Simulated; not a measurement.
Task: Valence configurations of Lr (all share [Rn]). Calculated with a radial shooting solver on a logarithmic mesh with Libxc functionals: scalar-relativistic Kohn-Sham, PBE, spin-polarised, spherical densities, finite nucleus; open shells are filled with parallel spins first (spin-orbit coupling, left out, can overturn this in heavy ions); Fermi nuclear charge, rms radius 5.95 fm (estimated from 0.836 A^(1/3) + 0.57 fm). Order these by energy: 5f14 6d1 7s1 7p1; 5f13 7s2 7p2; 5f14 6d0.5 7s1.5 7p1; 5f14 6d1 7p2; 5f13.5 6d0.5 7s1 7p2; 5f13.5 6d0.5 7s2 7p1; 5f13 6d1 7s2 7p1; 5f14 7s2 7p1; 5f14 7s1 7p2; 5f13.5 7s2 7p1.5.

Result: From the lowest, in eV above it: 5f14 7s2 7p1 0.000; 5f14 6d0.5 7s1.5 7p1 1.512; 5f14 6d1 7s1 7p1 2.818; 5f14 7s1 7p2 3.965; 5f13.5 6d0.5 7s2 7p1 6.099; 5f13.5 7s2 7p1.5 6.979; 5f14 6d1 7p2 7.510; 5f13.5 6d0.5 7s1 7p2 10.131; 5f13 6d1 7s2 7p1 13.043; 5f13 7s2 7p2 15.675. NIST lists [Rn] 5f14 7s2 7p1 as the ground configuration; this level of theory agrees among the configurations tried. The energies are those of spherical high-spin densities, not of single terms.

Run times: 10 timed runs behind this took 0.35 to 0.37 s of wall time each (median 0.36 s), on one thread (processor not recorded).
